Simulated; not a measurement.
## Molecular dynamics of CH3AsFNO

Input file:

```yaml
crystal:
  periodic: [false, false, false]
  atoms:
    - { symbol: "N", position_ang: [-0.217295, 0.711941, 1.221012] }
    - { symbol: C, position_ang: [0.526245, -0.119801, 0.643525] }
    - { symbol: F, position_ang: [1.175348, -1.161391, 1.20063] }
    - { symbol: O, position_ang: [0.813902, -0.083066, -0.689282] }
    - { symbol: As, position_ang: [-0.62918, 0.559673, -2.223697] }
    - { symbol: H, position_ang: [-0.254485, 0.545667, 2.236008] }
    - { symbol: H, position_ang: [0.438947, -0.882, -1.256622] }
    - { symbol: H, position_ang: [-1.761181, 0.371975, -1.187475] }
basis:
  gaussian: { orbitals: def2-SVP }
hamiltonian:
  xc: pbe
  dispersion: d4
md:
  timestep: 0.5
  n_steps: 200
  ensemble: nve
  temperature: 100.0
  initial_velocities: maxwell_boltzmann
  seed: 4005
```

Command:

```bash
$ dft run input.yaml --threads 2 --pin off --max-ram 3072MiB --backend cpu --events-out ev --progress --plain --runs-dir out
```

It starts at the highest image of a converged band. Of that band: Neighbouring images differ by up to 1.2 eV, so the band resolves the path poorly. A vibrational analysis at the climbing image gives one clearly imaginary mode, 311i cm⁻¹: a first-order saddle point.

Output, in part (one step line in 4, the closing report, with atoms numbered from 0):

```
md step     0: t =     0.00 fs  T =   100.0 K  F+E_penalty+E_count = -68148.63847859 eV  E_kin = 0.077556 eV  conserved = -68148.56092259 eV  (35 SCF iters)
md step     4: t =     2.00 fs  T =    53.5 K  F+E_penalty+E_count = -68148.60158135 eV  E_kin = 0.041500 eV  conserved = -68148.56008178 eV  (34 SCF iters)
md step     8: t =     4.00 fs  T =    65.2 K  F+E_penalty+E_count = -68148.61121590 eV  E_kin = 0.050541 eV  conserved = -68148.56067473 eV  (34 SCF iters)
md step    12: t =     6.00 fs  T =    52.1 K  F+E_penalty+E_count = -68148.60076374 eV  E_kin = 0.040444 eV  conserved = -68148.56031942 eV  (35 SCF iters)
md step    16: t =     8.00 fs  T =    58.3 K  F+E_penalty+E_count = -68148.60556660 eV  E_kin = 0.045189 eV  conserved = -68148.56037803 eV  (35 SCF iters)
md step    20: t =    10.00 fs  T =    66.3 K  F+E_penalty+E_count = -68148.61219448 eV  E_kin = 0.051389 eV  conserved = -68148.56080536 eV  (36 SCF iters)
md step    24: t =    12.00 fs  T =    20.3 K  F+E_penalty+E_count = -68148.57572222 eV  E_kin = 0.015778 eV  conserved = -68148.55994456 eV  (34 SCF iters)
md step    28: t =    14.00 fs  T =    68.2 K  F+E_penalty+E_count = -68148.61376551 eV  E_kin = 0.052925 eV  conserved = -68148.56084059 eV  (34 SCF iters)
md step    32: t =    16.00 fs  T =    51.3 K  F+E_penalty+E_count = -68148.60009102 eV  E_kin = 0.039804 eV  conserved = -68148.56028693 eV  (35 SCF iters)
md step    36: t =    18.00 fs  T =    55.5 K  F+E_penalty+E_count = -68148.60350336 eV  E_kin = 0.043053 eV  conserved = -68148.56044990 eV  (34 SCF iters)
md step    40: t =    20.00 fs  T =    53.0 K  F+E_penalty+E_count = -68148.60167263 eV  E_kin = 0.041122 eV  conserved = -68148.56055075 eV  (34 SCF iters)
md step    44: t =    22.00 fs  T =    49.3 K  F+E_penalty+E_count = -68148.59838992 eV  E_kin = 0.038204 eV  conserved = -68148.56018600 eV  (34 SCF iters)
md step    48: t =    24.00 fs  T =    90.9 K  F+E_penalty+E_count = -68148.63136194 eV  E_kin = 0.070506 eV  conserved = -68148.56085642 eV  (34 SCF iters)
md step    52: t =    26.00 fs  T =    48.4 K  F+E_penalty+E_count = -68148.59765127 eV  E_kin = 0.037517 eV  conserved = -68148.56013414 eV  (34 SCF iters)
md step    56: t =    28.00 fs  T =    66.2 K  F+E_penalty+E_count = -68148.61190599 eV  E_kin = 0.051370 eV  conserved = -68148.56053614 eV  (34 SCF iters)
md step    60: t =    30.00 fs  T =    69.7 K  F+E_penalty+E_count = -68148.61451395 eV  E_kin = 0.054068 eV  conserved = -68148.56044630 eV  (34 SCF iters)
md step    64: t =    32.00 fs  T =    79.3 K  F+E_penalty+E_count = -68148.62202442 eV  E_kin = 0.061526 eV  conserved = -68148.56049804 eV  (35 SCF iters)
md step    68: t =    34.00 fs  T =    79.2 K  F+E_penalty+E_count = -68148.62204596 eV  E_kin = 0.061441 eV  conserved = -68148.56060461 eV  (33 SCF iters)
md step    72: t =    36.00 fs  T =    46.2 K  F+E_penalty+E_count = -68148.59588254 eV  E_kin = 0.035836 eV  conserved = -68148.56004701 eV  (32 SCF iters)
md step    76: t =    38.00 fs  T =    95.2 K  F+E_penalty+E_count = -68148.63459295 eV  E_kin = 0.073812 eV  conserved = -68148.56078131 eV  (32 SCF iters)
md step    80: t =    40.00 fs  T =    81.5 K  F+E_penalty+E_count = -68148.62343061 eV  E_kin = 0.063169 eV  conserved = -68148.56026113 eV  (32 SCF iters)
md step    84: t =    42.00 fs  T =    92.5 K  F+E_penalty+E_count = -68148.63236117 eV  E_kin = 0.071702 eV  conserved = -68148.56065941 eV  (33 SCF iters)
md step    88: t =    44.00 fs  T =    80.0 K  F+E_penalty+E_count = -68148.62236601 eV  E_kin = 0.062026 eV  conserved = -68148.56033969 eV  (32 SCF iters)
md step    92: t =    46.00 fs  T =    90.2 K  F+E_penalty+E_count = -68148.63019708 eV  E_kin = 0.069928 eV  conserved = -68148.56026930 eV  (32 SCF iters)
md step    96: t =    48.00 fs  T =   129.4 K  F+E_penalty+E_count = -68148.66124725 eV  E_kin = 0.100327 eV  conserved = -68148.56091992 eV  (33 SCF iters)
md step   100: t =    50.00 fs  T =    84.5 K  F+E_penalty+E_count = -68148.62551615 eV  E_kin = 0.065512 eV  conserved = -68148.56000396 eV  (32 SCF iters)
md step   104: t =    52.00 fs  T =   114.1 K  F+E_penalty+E_count = -68148.64927937 eV  E_kin = 0.088522 eV  conserved = -68148.56075724 eV  (32 SCF iters)
md step   108: t =    54.00 fs  T =   103.5 K  F+E_penalty+E_count = -68148.64051765 eV  E_kin = 0.080266 eV  conserved = -68148.56025208 eV  (33 SCF iters)
md step   112: t =    56.00 fs  T =   123.7 K  F+E_penalty+E_count = -68148.65644674 eV  E_kin = 0.095927 eV  conserved = -68148.56051972 eV  (32 SCF iters)
md step   116: t =    58.00 fs  T =   116.8 K  F+E_penalty+E_count = -68148.65128743 eV  E_kin = 0.090609 eV  conserved = -68148.56067841 eV  (32 SCF iters)
md step   120: t =    60.00 fs  T =    82.3 K  F+E_penalty+E_count = -68148.62387256 eV  E_kin = 0.063815 eV  conserved = -68148.56005771 eV  (32 SCF iters)
md step   124: t =    62.00 fs  T =   123.8 K  F+E_penalty+E_count = -68148.65687767 eV  E_kin = 0.096034 eV  conserved = -68148.56084390 eV  (32 SCF iters)
md step   128: t =    64.00 fs  T =    91.1 K  F+E_penalty+E_count = -68148.63087130 eV  E_kin = 0.070662 eV  conserved = -68148.56020936 eV  (34 SCF iters)
md step   132: t =    66.00 fs  T =    96.2 K  F+E_penalty+E_count = -68148.63520511 eV  E_kin = 0.074624 eV  conserved = -68148.56058143 eV  (32 SCF iters)
md step   136: t =    68.00 fs  T =    73.8 K  F+E_penalty+E_count = -68148.61757190 eV  E_kin = 0.057217 eV  conserved = -68148.56035518 eV  (32 SCF iters)
md step   140: t =    70.00 fs  T =    83.6 K  F+E_penalty+E_count = -68148.62523034 eV  E_kin = 0.064818 eV  conserved = -68148.56041279 eV  (34 SCF iters)
md step   144: t =    72.00 fs  T =   104.9 K  F+E_penalty+E_count = -68148.64210172 eV  E_kin = 0.081371 eV  conserved = -68148.56073093 eV  (32 SCF iters)
md step   148: t =    74.00 fs  T =    63.3 K  F+E_penalty+E_count = -68148.60916217 eV  E_kin = 0.049067 eV  conserved = -68148.56009478 eV  (34 SCF iters)
md step   152: t =    76.00 fs  T =    90.9 K  F+E_penalty+E_count = -68148.63123019 eV  E_kin = 0.070532 eV  conserved = -68148.56069854 eV  (33 SCF iters)
md step   156: t =    78.00 fs  T =    80.9 K  F+E_penalty+E_count = -68148.62294023 eV  E_kin = 0.062737 eV  conserved = -68148.56020338 eV  (33 SCF iters)
md step   160: t =    80.00 fs  T =   110.5 K  F+E_penalty+E_count = -68148.64643735 eV  E_kin = 0.085682 eV  conserved = -68148.56075514 eV  (33 SCF iters)
md step   164: t =    82.00 fs  T =    90.5 K  F+E_penalty+E_count = -68148.63053604 eV  E_kin = 0.070152 eV  conserved = -68148.56038401 eV  (33 SCF iters)
md step   168: t =    84.00 fs  T =    79.4 K  F+E_penalty+E_count = -68148.62170611 eV  E_kin = 0.061547 eV  conserved = -68148.56015905 eV  (34 SCF iters)
md step   172: t =    86.00 fs  T =   126.2 K  F+E_penalty+E_count = -68148.65870527 eV  E_kin = 0.097860 eV  conserved = -68148.56084513 eV  (33 SCF iters)
md step   176: t =    88.00 fs  T =   106.8 K  F+E_penalty+E_count = -68148.64297009 eV  E_kin = 0.082843 eV  conserved = -68148.56012747 eV  (32 SCF iters)
md step   180: t =    90.00 fs  T =   131.2 K  F+E_penalty+E_count = -68148.66258524 eV  E_kin = 0.101780 eV  conserved = -68148.56080546 eV  (33 SCF iters)
md step   184: t =    92.00 fs  T =   101.0 K  F+E_penalty+E_count = -68148.63849175 eV  E_kin = 0.078330 eV  conserved = -68148.56016163 eV  (34 SCF iters)
md step   188: t =    94.00 fs  T =   125.6 K  F+E_penalty+E_count = -68148.65790144 eV  E_kin = 0.097441 eV  conserved = -68148.56046028 eV  (34 SCF iters)
md step   192: t =    96.00 fs  T =   138.7 K  F+E_penalty+E_count = -68148.66837194 eV  E_kin = 0.107592 eV  conserved = -68148.56078025 eV  (34 SCF iters)
md step   196: t =    98.00 fs  T =    96.0 K  F+E_penalty+E_count = -68148.63455677 eV  E_kin = 0.074452 eV  conserved = -68148.56010440 eV  (33 SCF iters)
md step   200: t =   100.00 fs  T =   113.9 K  F+E_penalty+E_count = -68148.64906891 eV  E_kin = 0.088334 eV  conserved = -68148.56073522 eV  (35 SCF iters)
Total energy: -68148.64909762 eV, -2504.4166615241 hartree
Atom 0 at    -0.095645     0.765409     1.355701 Å, force     0.051144    -0.115597     0.172502 eV/Å
Atom 1 at     0.547994    -0.101407     0.725849 Å, force    -0.004982    -0.126586     0.180915 eV/Å
Atom 2 at     1.125747    -1.241432     1.197262 Å, force    -0.142973     0.203509    -0.048615 eV/Å
Atom 3 at     0.806257    -0.011863    -0.612266 Å, force    -0.244590     0.116050    -0.277482 eV/Å
Atom 4 at    -0.654141     0.565752    -2.275281 Å, force    -0.225810    -0.633256     0.399992 eV/Å
Atom 5 at    -0.166279     0.552680     2.363087 Å, force     0.038240     0.031359    -0.189794 eV/Å
Atom 6 at     1.087648    -0.875642    -0.978640 Å, force     0.117600    -0.051697    -0.050968 eV/Å
Atom 7 at    -1.536197    -0.676964    -1.769963 Å, force     0.411372     0.576218    -0.186550 eV/Å
Dipole moment:     0.349942    -0.469721     0.475416 e Å
```

The run went to its last step. The conserved energy stayed within 0.13 meV per atom of its start (net change 0.023 meV per atom), so the integration is sound. A run of 0.1 ps of so small a system gives no equilibrium averages. The orbitals stay closed-shell, which can raise the energy where a bond breaks towards radicals; this wasn't checked here.

Between its relaxed ends the band would form O4–H7 and break As5–H7. These pairs go: O4–H7 1.05 → 0.98 Å, As5–H7 2.04 → 2.61 Å. In the last frame they stand as after the step (other bonds may differ from the relaxed reactants and products). It ends as one piece, CH3AsFNO. Pairs count as bonded within 1.25 times the sum of covalent radii (0.12 Å more for H–H).

Last frame:

```xyz
8
Properties=species:S:1:pos:R:3
N -0.096 0.765 1.356
C 0.548 -0.101 0.726
F 1.126 -1.241 1.197
O 0.806 -0.012 -0.612
As -0.654 0.566 -2.275
H -0.166 0.553 2.363
H 1.088 -0.876 -0.979
H -1.536 -0.677 -1.770
```

Time of the run: 9.7 min on 2 threads of Arm Neoverse N1, with other jobs on the host.
